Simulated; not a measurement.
A series at Si: from `C[Se][SiH]([Se]C)[Se]C`, ligands are replaced one by one, each step taking up H₂ and setting free `C[SeH]`; n counts the steps. PBE0-D4/def2-TZVP geometries. Each molecule was computed in one conformer, which needn't be the lowest.

CBS adds triple-zeta CCSD(T) − MP2 to the MP2 limit, frozen cores; atoms without spin–orbit coupling. Outer-core shells of Se are correlated without core-valence functions. Scalar relativity is left out up to krypton. Spin–orbit coupling is left out.

```
n                  molecule  atomization energy, CCSD(T)/CBS (kJ/mol)
0  `C[Se][SiH]([Se]C)[Se]C`                                    5897.9
1        `C[Se][SiH2][Se]C`                                    4374.3
2             `C[Se][SiH3]`                                    2863.2
3                      SiH₄                                         ?
```

By hand: fit a straight line y = ȳ + b (n − n̄) to the 3 given rows and predict n = 3.

n̄ = 1.000, ȳ = 4378.47; Σ(n − n̄)(y − ȳ) = -3034.70, Σ(n − n̄)² = 2.000, so b = -1517.35 kJ/mol a step. Prediction: 4378.47 + (-1517.35) × (2.000) = 1343.8 kJ/mol.

By hand: compare with the computed value, 1362.7 kJ/mol, and give the steps along the whole series.

The line misses by 18.9 kJ/mol (computed minus predicted). Steps: -1523.6, -1511.1, -1500.5 kJ/mol.

The steps differ by up to 23.1 kJ/mol, small against a whole step but well beyond the method's doubt, so the ligands' effects don't simply add. The miss is 0.4 % of the series' range. The energies themselves are unsure by some kJ/mol a bond, though much of that is common to the series.

Wall-clock times of runs on species here (5 to 17 atoms): PBE0-D4/def2-TZVP relaxation (4 runs), 2 to 50 s each on 2 to 4 threads, plus one NVIDIA H100 GPU for 2 of the runs; PBE0-D4/def2-TZVP vibrational analysis (2 runs), 9 s to 4 min each on 2 threads. The processor was AMD EPYC 7R13 (where recorded). Some hosts and some GPUs were shared, so the times are rough. The program was a development build.
